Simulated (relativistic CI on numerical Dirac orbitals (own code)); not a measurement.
**Ions with 76 electrons, Cm²⁰⁺ to Lr²⁷⁺**

Method of calculation: Dirac-Coulomb-Breit CI, orbitals from a KLI potential per configuration, QED by a radiative potential, unscaled Slater integrals (own radial code, finite nucleus).

CI space (outside the closed core [Kr] 4d10 4f14): 5s²5p⁶5d⁸, 5s²5p⁶5d⁷6s, 5s²5p⁶5d⁷5f, 5s²5p⁵5d⁹, 5s²5p⁶5d⁷6p, 5s²5p⁶5d⁶6s², 5s5p⁶5d⁹. Double excitations out of closed p, d and f shells are left out; levels of such configurations are missing from the list, as are those of other unlisted configurations, and high levels can miss mixing partners.

Energies above each ion's lowest level, in eV. Levels are followed by their leading LS label, which can pass from one level to another where the coupling changes.

```
  Ion  5s²5p⁶5d⁸ ³F4  5s²5p⁶5d⁸ ¹D2  5s²5p⁶5d⁸ ³P0  5s²5p⁶5d⁸ ³F3  5s²5p⁶5d⁸ ³P2  5s²5p⁶5d⁸ ³P1  5s²5p⁶5d⁸ ¹G4
Cm²⁰⁺              0         2.1159         6.8606         12.076         14.331         15.396         15.936
Bk²¹⁺              0         2.1623         7.0558         13.115         15.431         16.517         17.058
Cf²²⁺              0         2.2083         7.2487         14.212         16.588         17.693         18.237
Es²³⁺              0          2.254         7.4394         15.367         17.803         18.928         19.474
Fm²⁴⁺              0         2.2993         7.6281         16.583         19.078         20.223         20.771
Md²⁵⁺              0         2.3443         7.8151         17.861         20.415          21.58          22.13
No²⁶⁺              ?              ?              ?              ?              ?              ?              ?
Lr²⁷⁺              0         2.4338         8.1841         20.614         23.285          24.49         25.043
```

(1) Fill in the row of No²⁶⁺.

The lowest level keeps the configuration 5s²5p⁶5d⁸ and J = 4 throughout.

Between Z = 100 and 103 the energy of 5s²5p⁶5d⁸ ¹D2 follows a local power law Z^1.9. For orientation: electrostatic splittings inside a shell grow about linearly with the screened charge, excitations that change n as its square, and fine structure as its fourth power; written in Z itself the exponents are larger, since the screened charge grows faster in proportion.

Results:

(1) 5s²5p⁶5d⁸ ³F4 0, 5s²5p⁶5d⁸ ¹D2 2.3892, 5s²5p⁶5d⁸ ³P0 8.0004, 5s²5p⁶5d⁸ ³F3 19.204, 5s²5p⁶5d⁸ ³P2 21.817, 5s²5p⁶5d⁸ ³P1 23.002, 5s²5p⁶5d⁸ ¹G4 23.553 (eV).

Time and hardware: 8 timed runs behind this took 0.47 to 0.52 s of wall time each (median 0.5 s), on one thread of Intel Xeon 6975P-C (Granite Rapids). The hosts were shared with other jobs.
